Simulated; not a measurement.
Cf I, 98 electrons, occupied as [Rn] 5f10 7s1 7p1 (not the ground configuration). Method: Dirac Kohn-Sham, PBE, spin-unpolarised, spherical densities, finite nucleus; open shells fill j = l - 1/2 first; Fermi nuclear charge, rms radius 5.84 fm (estimated from 0.836 A^(1/3) + 0.57 fm); computed with a radial shooting solver on a logarithmic mesh with Libxc functionals.

Unscreened Slater integrals over Kohn-Sham orbitals (cm^-1). Large and small components are both included. Empty in this configuration: 7p3/2.

| integral | value |
|---|---|
| F0(7p1/2,7p1/2) | 37912 |
| F0(7p1/2,5f7/2) | 49349 |
| G4(7p1/2,5f7/2) | 1587.9 |
| F0(7p1/2,7s1/2) | 42915 |
| G1(7p1/2,7s1/2) | 26149 |
| F0(7p1/2,5f5/2) | 49450 |
| G2(7p1/2,5f5/2) | 1670.5 |
| F0(7p1/2,7p3/2) | 34169 |
| G2(7p1/2,7p3/2) | 17057 |
| F0(5f7/2,5f7/2) | 164690 |
| F2(5f7/2,5f7/2) | 79680 |
| F4(5f7/2,5f7/2) | 51450 |
| F6(5f7/2,5f7/2) | 37586 |
| F0(5f7/2,7s1/2) | 65414 |
| G3(5f7/2,7s1/2) | 3772.9 |
| F0(5f7/2,5f5/2) | 167900 |
| F2(5f7/2,5f5/2) | 81449 |
| F4(5f7/2,5f5/2) | 52663 |
| G2(5f7/2,5f5/2) | 81321 |
| G4(5f7/2,5f5/2) | 52598 |
| G6(5f7/2,5f5/2) | 38453 |
| F0(5f7/2,7p3/2) | 41278 |
| F2(5f7/2,7p3/2) | 4771.6 |
| G2(5f7/2,7p3/2) | 1192.0 |
| G4(5f7/2,7p3/2) | 1030.1 |
| F0(7s1/2,7s1/2) | 51304 |
| F0(7s1/2,5f5/2) | 65636 |
| G3(7s1/2,5f5/2) | 3402.2 |
| F0(7s1/2,7p3/2) | 37403 |
| G1(7s1/2,7p3/2) | 16995 |
| F0(5f5/2,5f5/2) | 171260 |
| F2(5f5/2,5f5/2) | 83389 |
| F4(5f5/2,5f5/2) | 54009 |
| F0(5f5/2,7p3/2) | 41345 |
| F2(5f5/2,7p3/2) | 4526.2 |
| G2(5f5/2,7p3/2) | 1097.1 |
| G4(5f5/2,7p3/2) | 953.79 |
| F0(7p3/2,7p3/2) | 31508 |
| F2(7p3/2,7p3/2) | 16797 |

Run time: the run behind this needed 0.2 s (wall time) on one thread (processor not recorded).
